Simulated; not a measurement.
P III, configuration [Ne] 3s2 3p1. Method: non-relativistic Kohn-Sham, PBEsol, spin-unpolarised, spherical densities, point nucleus; computed with a radial shooting solver on a logarithmic mesh with Libxc functionals.

Normalised radial functions P(r) = r R(r), r in bohr:

```
   r/bohr * 1s (the largest magnitude, 2.79, reaches the edge; | marks zero)
 0.009901 |                  *
  0.01259 |                      *
    0.016 |                           *
  0.02034 |                                *
  0.02586 |                                      *
  0.03287 |                                            *
  0.04179 |                                                 *
  0.05312 |                                                    *
  0.06808 |                                                      *
  0.08654 |                                                    *
     0.11 |                                               *
   0.1399 |                                       *
   0.1778 |                            *
    0.226 |                  *
   0.2873 |         *
   0.3653 |   *
   0.4681 |*
    0.595 *
   0.7564 *
   0.9616 *
    1.222 *
    1.554 *
    1.976 *
    2.511 *
    3.218 *
    4.091 *
    5.201 *
    6.612 *
```

1s: eigenvalue -2098.1 eV, 0 radial nodes, <r> = 0.104 bohr, 90 % of the charge inside 0.186 bohr.

The run behind this needed 0.08 s on one thread (processor not recorded).
